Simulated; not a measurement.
All-electron atom: neutral moscovium in [Rn] 5f14 6d10 7s2 7p1 6f2 (a chosen configuration; the ground configuration is not known).

Method: Dirac Kohn-Sham, RPBE, spin-unpolarised, spherical densities, finite nucleus; open shells fill j = l - 1/2 first; Fermi nuclear charge, rms radius 6.1 fm (estimated from 0.836 A^(1/3) + 0.57 fm); computed with a radial shooting solver on a logarithmic mesh with Libxc functionals.

Energy parts (eV):
total: -1387257.17
kinetic: 2045345.70
electron-nucleus: -3900463.27
Hartree: 488113.52
exchange-correlation: -20253.12

Orbitals (lengths in bohr, moments of r in powers of bohr; <r^-3> diverges for s and p1/2; r(max) is where P^2 peaks):
orbital  occ.  eigenvalue (eV)    r(max)   <1/r>   <r^-3>
1s1/2       2        -205907.9  0.004891   199.5        -
2s1/2       2        -42410.00   0.03282   54.06        -
2p1/2       2        -41464.93   0.02088   55.28        -
2p3/2       4        -28817.13   0.03349   29.69    82240
3s1/2       2        -11445.11   0.09505   18.75        -
3p1/2       2        -10953.25   0.08599   18.94        -
3p3/2       4        -7880.907    0.1103   12.14    22660
3d3/2       4        -7083.011   0.08315   12.04     4114
3d5/2       6        -6577.189   0.08898   11.10     2667
4s1/2       2        -3323.168    0.2108   7.932        -
4p1/2       2        -3075.377    0.2047   7.898        -
4p3/2       4        -2192.277    0.2488   5.597     6732
4d3/2       4        -1801.712    0.2348   5.429     1202
4d5/2       6        -1663.548    0.2459   5.091    749.5
4f5/2       6        -1152.125    0.2002   4.881    205.7
4f7/2       8        -1111.117    0.2049   4.755    185.2
5s1/2       2        -894.7657    0.4188   3.664        -
5p1/2       2        -781.4074    0.4211   3.576        -
5p3/2       4        -523.8812    0.5031   2.686     1958
5d3/2       4        -357.4308    0.5175   2.487    318.9
5d5/2       6        -321.6908    0.5399   2.347    194.6
5f5/2       6        -123.6047    0.5727   1.997    41.12
5f7/2       8        -115.6702    0.5845   1.945    36.39
6s1/2       2        -183.3255    0.8204   1.653        -
6p1/2       2        -140.6678    0.8554   1.547        -
6p3/2       4         -83.3108     1.045   1.164    408.0
6d3/2       4         -33.3946     1.218  0.9221    46.05
6d5/2       6         -28.4226     1.288  0.8577    26.42
6f5/2       2          -0.5995     9.315  0.1169  0.01768
6f7/2       0          -0.5968     9.341  0.1161  0.01536
7s1/2       2         -26.7251     1.803  0.6472        -
7p1/2       1         -16.5459     2.036  0.5492        -
7p3/2       0          -9.8503     2.649  0.4049    43.70

The highest occupied level is 6f5/2 at -0.599 eV. The configuration is held as typed, so some empty levels lie below it. The density falls to 0.001 e/bohr^3 at r = 3.95 bohr. The electron density at the nucleus is 4.615e+07 e/bohr^3. Summed over all electrons, <r^2> = 303.9 bohr^2, which gives a Langevin (diamagnetic) susceptibility term of -241 x 10^-6 cm^3/mol.

Time and hardware: the calculation behind this took 0.32 s of wall time on one thread (processor not recorded).
